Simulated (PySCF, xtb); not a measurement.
C₅H₆O₂, SMILES C#C[C@H]1O[C@@H](C)O1.

Harmonic wavenumbers (cm⁻¹) from GFN2-xTB run with xtb at its own minimum, in rising order: 59, 148, 176, 205, 338, 464, 474, 508, 653, 677, 811, 919, 941, 963, 1025, 1081, 1105, 1113, 1165, 1169, 1224, 1291, 1336, 1384, 1457, 1468, 2276, 2822, 2847, 3046, 3051, 3056, 3387.

### Question
What does ωB97X-D3(BJ)/def2-SVP (PySCF) give at its own minimum? (An estimate is asked for; the answer gives what the named calculation found.)

### Answer
62, 180, 229, 247, 354, 493, 528, 548, 741, 772, 842, 927, 941, 991, 1046, 1086, 1152, 1163, 1204, 1265, 1355, 1380, 1405, 1447, 1466, 1485, 2274, 3050, 3059, 3077, 3180, 3193, 3482. Paired by order, the mean absolute difference is 60 cm⁻¹ and the zero-point energies are 61.0 and 63.8 kcal/mol.
